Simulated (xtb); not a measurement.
xtb input (GFN2-xTB):

```bash
xtb mol.xyz --gfn 2 --ohess tight --chrg 0 --uhf 1
```
mol.xyz:
```
5

La     0.31400892     0.15286653     0.42739703
O      1.56629136    -0.12750464    -1.30220967
H      1.69474817     0.50304782    -1.96381247
O     -1.61078011    -0.49761294     1.04609492
H     -2.03448473    -0.10029291     1.84793859
```

Output:

```
           -------------------------------------------------
          |                Calculation Setup                |
           -------------------------------------------------

molecular fragmentation (1/2 indicates fragments):
11122
# atoms in fragment 1/2:     3     2
 fragment masses (1/2) :      155.91       17.01
CMA distance (Bohr)    :   4.414
constraining FC (au)   :  0.0500

           -------------------------------------------------
          |                 G F N 2 - x T B                 |
           -------------------------------------------------

        Reference                      10.1021/acs.jctc.8b01176
      * Hamiltonian:
        H0-scaling (s, p, d)           1.850000    2.230000    2.230000
        zeta-weighting                 0.500000
      * Dispersion:
        s8                             2.700000
        a1                             0.520000
        a2                             5.000000
        s9                             5.000000
      * Repulsion:
        kExp                           1.500000    1.000000
        rExp                           1.000000
      * Coulomb:
        alpha                          2.000000
        third order                    shell-resolved
        anisotropic                    true
        a3                             3.000000
        a5                             4.000000
        cn-shift                       1.200000
        cn-exp                         4.000000
        max-rad                        5.000000

          ...................................................
          :                      SETUP                      :
          :.................................................:
          :  # basis functions                  20          :
          :  # atomic orbitals                  19          :
          :  # shells                            9          :
          :  # electrons                        17          :
          :  max. iterations                   250          :
          :  Hamiltonian                  GFN2-xTB          :
          :  restarted?                      false          :
          :  GBSA solvation                  false          :
          :  PC potential                    false          :
          :  electronic temp.          300.0000000     K    :
          :  accuracy                    1.0000000          :
          :  -> integral cutoff          0.2500000E+02      :
          :  -> integral neglect         0.1000000E-07      :
          :  -> SCF convergence          0.1000000E-05 Eh   :
          :  -> wf. convergence          0.1000000E-03 e    :
          :  Broyden damping             0.4000000          :
          :  net charge                          0          :
          :  unpaired electrons                  1          :
          ...................................................

[...]
           -------------------------------------------------

      molecular mass/u    :      172.9201602
   center of mass at/Å    :        0.0944137       0.2274682       0.1900649
  moments of inertia/u·Å² :        0.1922794E+02   0.1416868E+03   0.1609143E+03
rotational constants/cm⁻¹ :        0.8767257E+00   0.1189781E+00   0.1047615E+00

 * 4 selected distances

     #   Z          #   Z                                           value/Å
     1  57 La       2   8 O                                       2.1607851 (max)
     2   8 O        3   1 H                                       0.9674957 (min)
     1  57 La       4   8 O                                       2.1607597
     4   8 O        5   1 H                                       0.9676075

 * 2 distinct bonds (by element types)

   Z      Z             #   av. dist./Å        max./Å        min./Å
   1 H    8 O           2     0.9675516     0.9676075     0.9674957
   8 O   57 La          2     2.1607724     2.1607851     2.1607597

           -------------------------------------------------
          |               Frequency Printout                |
           -------------------------------------------------
 projected vibrational frequencies (cm⁻¹)
eigval :       -0.00    -0.00    -0.00    -0.00     0.00     0.00
eigval :       87.93   187.09   196.76   245.10   245.32   610.54
eigval :      613.89  3513.42  3516.16
 reduced masses (amu)
   1: 37.76   2: 89.32   3: 96.79   4:127.82   5: 44.44   6: 18.68   7: 34.40   8:  1.87
   9:  2.68  10: 19.68  11: 36.49  12:  2.61  13:  2.48  14:  1.88  15:  1.87
 IR intensities (km·mol⁻¹)
   1:  1.14   2: 15.36   3:  2.90   4:  2.25   5: 10.33   6: 12.62   7:  1.71   8:262.86
   9:  3.22  10:  0.31  11: 21.40  12:324.17  13: 19.20  14:  6.96  15: 11.11
 Raman intensities (Ä⁴*amu⁻¹)
   1:  0.00   2:  0.00   3:  0.00   4:  0.00   5:  0.00   6:  0.00   7:  0.00   8:  0.00
Molecule has the following symmetry elements: (C2) 2*(sigma)
It seems to be the C2v point group
   9:  0.00  10:  0.00  11:  0.00  12:  0.00  13:  0.00  14:  0.00  15:  0.00
 output can be read by thermo (or use thermo option).
 writing <g98.out> molden fake output.
 recommended (thermochemical) frequency scaling factor: 1.0
           -------------------------------------------------
          |             Thermodynamic Functions             |
           -------------------------------------------------

c2v symmetry found (for desy threshold:  0.10E+00) used in thermo

          ...................................................
          :                      SETUP                      :
          :.................................................:
          :  # frequencies                           9      :
          :  # imaginary freq.                       0      :
          :  linear?                             false      :
          :  only rotor calc.                    false      :
          :  symmetry                              c2v      :
          :  rotational number                       2      :
          :  scaling factor                  1.0000000      :
          :  rotor cutoff                   50.0000000 cm⁻¹ :
          :  imag. cutoff                  -20.0000000 cm⁻¹ :
          :.................................................:

    mode    ω/cm⁻¹     T·S(HO)/kcal·mol⁻¹    T·S(FR)/kcal·mol⁻¹   T·S(vib)
   ------------------------------------------------------------------------
       1     87.93    -1.10483 ( 90.53%)    -0.88879 (  9.47%)    -1.08438
       2    187.09    -0.67278 ( 99.49%)    -0.66540 (  0.51%)    -0.67274
       3    196.76    -0.64494 ( 99.58%)    -0.65047 (  0.42%)    -0.64496
       4    245.10    -0.52641 ( 99.83%)    -0.58545 (  0.17%)    -0.52651
       5    245.32    -0.52594 ( 99.83%)    -0.58518 (  0.17%)    -0.52604
   ------------------------------------------------------------------------

   temp. (K)  partition function   enthalpy   heat capacity  entropy
                                   cal/mol     cal/K/mol   cal/K/mol   J/K/mol
 298.15  VIB   18.3                 2006.999     11.112     12.446
         ROT  0.253E+05              888.752      2.981     23.128
         INT  0.464E+06             2895.751     14.092     35.574
         TR   0.220E+28             1481.254      4.968     41.332
         TOT                        4377.0048    19.0606    76.9053   321.7716

       T/K    H(0)-H(T)+PV         H(T)/Eh          T*S/Eh         G(T)/Eh
   ------------------------------------------------------------------------
    298.15    0.697520E-02    0.279713E-01    0.365402E-01   -0.856892E-02
   ------------------------------------------------------------------------

         :::::::::::::::::::::::::::::::::::::::::::::::::::::
         ::                  THERMODYNAMIC                  ::
         :::::::::::::::::::::::::::::::::::::::::::::::::::::
         :: total free energy         -10.337102010109 Eh   ::
         ::.................................................::
         :: total energy              -10.328533090447 Eh   ::
         :: zero point energy           0.020996054619 Eh   ::
         :: G(RRHO) w/o ZPVE           -0.029564974281 Eh   ::
         :: G(RRHO) contrib.           -0.008568919662 Eh   ::
         :::::::::::::::::::::::::::::::::::::::::::::::::::::

optimized geometry written to: xtbopt.xyz

           -------------------------------------------------
          | TOTAL ENERGY              -10.328533090447 Eh   |
          | TOTAL ENTHALPY            -10.300561834696 Eh   |
          | TOTAL FREE ENERGY         -10.337102010109 Eh   |
          | GRADIENT NORM               0.000113428553 Eh/α |
          | HOMO-LUMO GAP               0.842627485733 eV   |
           -------------------------------------------------

------------------------------------------------------------------------
------------------------------------------------------------------------
 total:
Note: The following floating-point exceptions are signalling: IEEE_UNDERFLOW_FLAG IEEE_DENORMAL
normal termination of xtb
 SCF:
 ANC optimizer:
 analytical hessian:
```
